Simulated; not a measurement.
`CCB(F)Cl` + HBr → `CCB(Cl)Br` + H–F at 298.15 K and 1 bar (ligand exchange at a B–F bond).

Computed with an electronic-structure code on PBE0-D4/def2-TZVP structures; ΔE is electronic, products minus reactants. CCSD(T)/CBS adds triple-zeta CCSD(T) − MP2 to the extrapolated MP2 energy (def2 sets, frozen cores). This one scheme is used for every species. For Br outer-core shells are correlated without core-valence functions, which leaves a few kJ/mol of doubt a bond. Scalar relativity is left out up to krypton. Each species was taken in one conformer, which may not be the lowest.

```
    species  CCSD(T)/CBS energy (Eh)  H − E (kJ/mol)  S (J/(mol·K))
 `CCB(F)Cl`               -663.59538           211.7          335.7
        HBr              -2573.91920            24.6          198.6
`CCB(Cl)Br`              -3137.09686           207.3          356.8
        H–F               -100.39570            33.5          173.6
```

H − E and S are ideal-gas, rigid-rotor, harmonic terms from PBE0-D4/def2-TZVP, for one conformer and one mirror image of each species. 1 Eh = 2625.50 kJ/mol, R = 8.31446 J/(mol·K).

Problem. By hand: ΔE, ΔH, ΔS and ΔG.

Solution. ΔE = (-3137.09686) + (-100.39570) − (-663.59538) − (-2573.91920) = 0.02202 Eh = 57.8 kJ/mol. Δ(H − E) = 207.3 + 33.5 − 211.7 − 24.6 = 4.5, so ΔH = 62.3 kJ/mol. ΔS = 356.8 + 173.6 − 335.7 − 198.6 = -3.9 J/(mol·K). ΔG = 62.3 − 298.15 × (-3.9)/1000 = 63.5 kJ/mol.

Problem. By hand: the equilibrium constant, and the temperature at which ΔG would vanish if ΔH and ΔS stayed fixed.

Solution. log₁₀ K = −ΔG/(RT ln 10) = -11.1. ΔH and −TΔS have one sign here, so there is no such temperature.

The number of gas molecules stays the same, so ΔS is small and ΔH decides. A doubt of 5 kJ/mol in ΔE shifts log₁₀ K by 0.9 here. Other conformers and mirror images would add mixing entropy, several J/(mol·K) or more a flexible species. Modes under 60 cm⁻¹, often nearly free rotors, make the harmonic entropy too high. These are equilibria of isolated gas molecules and say nothing of rates. Largest T1 diagnostic: 0.011 (customary marks: 0.02 for closed shells, 0.045 for open ones).

ΔS is within the doubt of such terms, so its sign, and with it that verdict, could turn.

Wall times of runs on species here (2 to 10 atoms): PBE0-D4/def2-TZVP relaxation (4 runs), 0.76 to 33 s each; PBE0-D4/def2-TZVP vibrational analysis (4 runs), 1.2 s to 2.9 min each. They ran on 2 to 4 threads of AMD EPYC 7R13 or Arm Neoverse V2 (where recorded). Some hosts were shared, and the program was a development build.
